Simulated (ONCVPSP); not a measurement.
**PBEsol ONCV dataset for samarium, scalar-relativistic all-electron reference.**

ONCVPSP 4.0.1 was run on this input:

```
# ATOM AND REFERENCE CONFIGURATION
# atsym  z   nc   nv     iexc    psfile
  Sm 62.00    9    5  -116133      upf
#
#   n    l    f
    1    0    2.00
    2    0    2.00
    2    1    6.00
    3    0    2.00
    3    1    6.00
    3    2   10.00
    4    0    2.00
    4    1    6.00
    4    2   10.00
    4    3    5.50
    5    0    2.00
    5    1    6.00
    5    2    0.50
    6    0    2.00
#
# PSEUDOPOTENTIAL AND OPTIMIZATION
# lmax
    3
#
#   l,   rc,      ep,       ncon, nbas, qcut
    0    2.35    0.00    3    6    6.10
    1    1.65    0.00    4    7    4.90
    2    2.25    0.00    3    7    3.70
    3    0.85    0.00    3    8   22.10
#
# LOCAL POTENTIAL
# lloc, lpopt,  rc(5),   dvloc0
    3    5    0.85    0.00
#
# VANDERBILT-KLEINMAN-BYLANDER PROJECTORs
# l, nproj, debl
    0    2    1.00
    1    2    2.70
    2    2    3.00
    3    0    1.20
#
# MODEL CORE CHARGE
# icmod, fcfact, rcfact
    3    5.75    1.30
#
# LOG DERIVATIVE ANALYSIS
# epsh1, epsh2, depsh
   -3.00    5.00    0.02
#
# OUTPUT GRID
# rlmax, drl
    6.00    0.01
#
# TEST CONFIGURATIONS
# ncnf
    4
# nvcnf
#   n    l    f
    5
    4    3    6.00
    5    0    2.00
    5    1    6.00
    5    2    0.00
    6    0    2.00
#
    5
    4    3    6.00
    5    0    2.00
    5    1    6.00
    5    2    0.00
    6    0    1.00
#
    5
    4    3    6.00
    5    0    2.00
    5    1    6.00
    5    2    0.00
    6    0    0.00
#
    5
    4    3    6.00
    5    0    2.00
    5    1    6.00
    5    2    0.50
    6    0    1.50
#
```

Command:

```bash
oncvpsp.x < Sm.dat > Sm.out
```

Output (shortened: citation, most of the input echo, consistency checks and plot data are left out):

```
[... start of the log left out ...]
   4   1  6.0000   -9.30750280
   4   2 10.0000   -4.95328144
   4   3  6.0000   -0.31664111   -0.31237836    4.26D-03
   5   0  2.0000   -1.81823721   -1.81525111    2.99D-03
   5   1  6.0000   -1.08067787   -1.08327245   -2.59D-03
   6   0  1.0000   -0.30927847   -0.30917639    1.02D-04

    Total energies and differences
      AE_ref= -1.04235008D+04  AE_tst= -1.04233158D+04  dif=  1.85D-01
      PS_ref= -8.13181284D+01  PS_tst= -8.11306891D+01  dif=  1.87D-01
      PSP excitation error= -2.38D-03

Test configuration 3

   n   l     f        eae           eps        diff
   1   0  2.0000-1715.22033636
   2   0  2.0000 -280.70129655
   2   1  6.0000 -250.47262991
   3   0  2.0000  -61.86891563
   3   1  6.0000  -52.42080051
   3   2 10.0000  -39.62621867
   4   0  2.0000  -12.67341177
   4   1  6.0000   -9.56881002
   4   2 10.0000   -5.21499389
   4   3  6.0000   -0.57832354   -0.57393374    4.39D-03
   5   0  2.0000   -2.08300635   -2.07944774    3.56D-03
   5   1  6.0000   -1.34324387   -1.34558729   -2.34D-03

    Total energies and differences
      AE_ref= -1.04235008D+04  AE_tst= -1.04229120D+04  dif=  5.89D-01
      PS_ref= -8.13181284D+01  PS_tst= -8.07269781D+01  dif=  5.91D-01
      PSP excitation error= -2.28D-03

Test configuration 4

sratom123: lschfb convergence ERROR n,l,iter=   4   3   4
```

The run stopped because the all-electron bound-state solver failed for one shell.

The run took about 4.7 s on one core of a shared server CPU.
